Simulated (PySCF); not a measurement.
C4H12O4Ti, triplet, at a GFN2-xTB geometry (such geometries of metal compounds can be far from the true shape) (the multiplicity is a formal guess) (in this run its highest filled SCF level lies above zero, so its values depend strongly on the basis, on diffuse functions most of all). Base run: PBE0/STO-3G (PySCF).

PySCF was given this input:
```python
from pyscf import gto, scf, dft

mol = gto.Mole()
mol.atom = '''
    Ti    0.20428409    0.01719143    0.18943717
    O    -1.57175937    0.20905870    0.43486864
    C    -1.71222896    0.89942815    1.63310933
    H    -0.90505706    1.65838599    1.73697637
    H    -2.68926980    1.40893968    1.65796989
    H    -1.64383368    0.20814387    2.49136806
    O     0.91106053   -0.81005718   -1.30941650
    C     0.09971377   -0.83738829   -2.42374965
    H     0.29934767    0.04691736   -3.05934113
    H     0.32335633   -1.72874078   -3.03387543
    H    -0.97718831   -0.83599539   -2.14945761
    O     0.70581010   -1.19491738    1.45638054
    C     0.46012773   -2.44463085    0.95879222
    H     0.83287232   -2.48166689   -0.09879669
    H     1.01062645   -3.20725035    1.53532784
    H    -0.62041800   -2.68550771    0.94558554
    O     0.77138312    1.73121427    0.00232228
    C     0.09178883    2.38925700   -1.00172632
    H    -0.96831077    2.05667919   -1.04842929
    H     0.12466019    3.47818711   -0.82992120
    H     0.55060104    2.18131338   -1.98681744
'''
mol.basis = 'sto-3g'
mol.spin = 2
mol.verbose = 4
mol.build()

mf = dft.UKS(mol)
mf.xc = 'pbe0'
mf.kernel()
```

The base run was repeated with changes; each row names its change, and settings that it needs were set with it.

```
change                                                                                      basis functions       E (Eh)  HOMO (eV)  dipole (D)                outcome
------------------------------------------------------------------------------------------  ---------------  -----------  ---------  ----------  ---------------------
base                                                                                                     70  -1294.62456       1.24        2.06              converged
basis = ANO-RCC-VDZP; relativity = none                                                                   -            -          -           -  cut at the time limit
basis = x2c-SVPall; relativity = none                                                                   208  -1307.86990      -3.86        2.60              converged
basis = ANO-RCC-VDZP; relativity = spin-free X2C                                                          -            -          -           -  cut at the time limit
basis = x2c-SVPall; relativity = spin-free X2C; nucleus = Gaussian (with mol.nucmod = 'G')              208  -1313.45273      -3.83        2.60              converged
basis = x2c-SVPall; relativity = spin-free X2C                                                          208  -1313.45437      -3.83        2.60              converged
```

Totals shift with the method and basis; they matter in differences.

Open shells are given as the SCF converged; they aren't shown to be the lowest states, and a large step between rows can be another state.

Basis sets contracted for a relativistic Hamiltonian are a mismatch without it, so the rows without relativity aren't non-relativistic limits. No row has spin-orbit coupling; sets with core potentials leave out the core electrons.
